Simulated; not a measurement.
C2H8F2GaN (SMILES CNC.[F][GaH][F]), singlet, at a GFN2-xTB geometry (such geometries of metal compounds can be far from the true shape); PBE/3-21G run with an electronic-structure code.

Input for the program:
Input:
```yaml
crystal:
  periodic: [false, false, false]
  atoms:
    - {symbol: Ga, position_ang: [0.77228487, 0.39558644, 0.09288395]}
    - {symbol: H, position_ang: [2.13315560, -0.14990045, -0.23658219]}
    - {symbol: F, position_ang: [0.46566604, 0.80118862, 1.77108747]}
    - {symbol: F, position_ang: [0.05006485, 1.43436093, -1.11525059]}
    - {symbol: C, position_ang: [-0.63446126, -2.00332879, -1.12832655]}
    - {symbol: N, position_ang: [-0.73404239, -1.13740801, 0.04247216]}
    - {symbol: C, position_ang: [-2.04389855, -0.49321675, 0.14175394]}
    - {symbol: H, position_ang: [-1.41143725, -2.77433878, -1.12890156]}
    - {symbol: H, position_ang: [-0.73644642, -1.38963793, -2.02427981]}
    - {symbol: H, position_ang: [0.34702332, -2.47942825, -1.14759987]}
    - {symbol: H, position_ang: [-0.60784491, -1.70637454, 0.88075294]}
    - {symbol: H, position_ang: [-2.85283349, -1.22647637, 0.20732741]}
    - {symbol: H, position_ang: [-2.19161303, 0.13679660, -0.73623675]}
    - {symbol: H, position_ang: [-2.05395736, 0.14736324, 1.02571627]}
basis:
  gaussian:
    orbitals: 3-21G.json
hamiltonian:
  xc: pbe
```
The basis file holds 3-21G in the JSON format of the Basis Set Exchange.

Output, abridged:

```
Functional definition: PBE
1086 factors; their error is unknown
mean field evaluation 1: about -61177.7487 eV, gradient 6.6e1 eV
mean field evaluation 2: about -61161.8104 eV, gradient 1.2e2 eV
mean field evaluation 4: about -61185.4684 eV, gradient 5.1e0 eV
mean field evaluation 8: about -61185.5213 eV, gradient 1.2e-1 eV
mean field evaluation 16: about -61185.3856 eV, gradient 4.2e-4 eV
a density is far from that of the atoms, so the factors are made again for it
1004 factors; integrals over basis functions are off by at most 8.2e-5 eV
mean field -61185.38412536 eV, -2248.5213936640 hartree, gradient 1.6e-5 eV, S^2 0.000000; 0 other end points of the search recorded, 0 dependent functions left out
reference -61185.38417302 eV, -2248.5213954157 hartree; 38, 38 occupied and 46, 46 virtual orbitals, 1004 factors
Total energy: -61185.38417302 eV, -2248.5213954157 hartree
```
